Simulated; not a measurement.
`BN=CC` + `C[SiH](F)Cl` → `B[SiH](F)Cl` + `C/C=N/C` at 700 K and 1 bar (formal exchange of groups at a B–N bond).

Program: an electronic-structure code. Geometries: PBE0-D4/def2-TZVP. ΔE: electronic, gas phase. CCSD(T)/CBS adds triple-zeta CCSD(T) − MP2 to the extrapolated MP2 energy (def2 sets, frozen cores).

```json
{"species": "`BN=CC`", "CCSD(T)/CBS energy (Eh)": "-159.20986", "H − E (kJ/mol)": "272.3", "S (J/(mol·K))": "390.7"}
{"species": "`C[SiH](F)Cl`", "CCSD(T)/CBS energy (Eh)": "-889.24457", "H − E (kJ/mol)": "194.0", "S (J/(mol·K))": "410.2"}
{"species": "`B[SiH](F)Cl`", "CCSD(T)/CBS energy (Eh)": "-875.32432", "H − E (kJ/mol)": "149.6", "S (J/(mol·K))": "413.6"}
{"species": "`C/C=N/C`", "CCSD(T)/CBS energy (Eh)": "-173.04842", "H − E (kJ/mol)": "316.3", "S (J/(mol·K))": "389.8"}
```

H − E and S are ideal-gas, rigid-rotor, harmonic terms from PBE0-D4/def2-TZVP, for one conformer and one mirror image of each species. 1 Eh = 2625.50 kJ/mol, R = 8.31446 J/(mol·K).

Q: By hand: ΔE, ΔH, ΔS and ΔG.

A: ΔE = (-875.32432) + (-173.04842) − (-159.20986) − (-889.24457) = 0.08169 Eh = 214.5 kJ/mol. Δ(H − E) = 149.6 + 316.3 − 272.3 − 194.0 = -0.4, so ΔH = 214.1 kJ/mol. ΔS = 413.6 + 389.8 − 390.7 − 410.2 = 2.5 J/(mol·K). ΔG = 214.1 − 700 × (2.5)/1000 = 212.3 kJ/mol.

Q: By hand: the equilibrium constant, and the temperature at which ΔG would vanish if ΔH and ΔS stayed fixed.

A: log₁₀ K = −ΔG/(RT ln 10) = -15.8. ΔG = 0 at ΔH/ΔS = 85640 K, far beyond where these terms or the molecules hold.

The number of gas molecules stays the same, so ΔS is small and ΔH decides. A doubt of 5 kJ/mol in ΔE shifts log₁₀ K by 0.4 here. Other conformers and mirror images would add mixing entropy, several J/(mol·K) or more a flexible species. These are equilibria of isolated gas molecules and say nothing of rates. Largest T1 diagnostic: 0.015 (customary marks: 0.02 for closed shells, 0.045 for open ones).

Wall times of runs on species here (7 to 11 atoms): PBE0-D4/def2-TZVP relaxation (4 runs), 16 to 37 s each; PBE0-D4/def2-TZVP vibrational analysis (4 runs), 67 s to 2.5 min each. They ran on 2 threads of Arm Neoverse V1 or Arm Neoverse V2 (where recorded). Some hosts were shared with other jobs. The program was a development build.
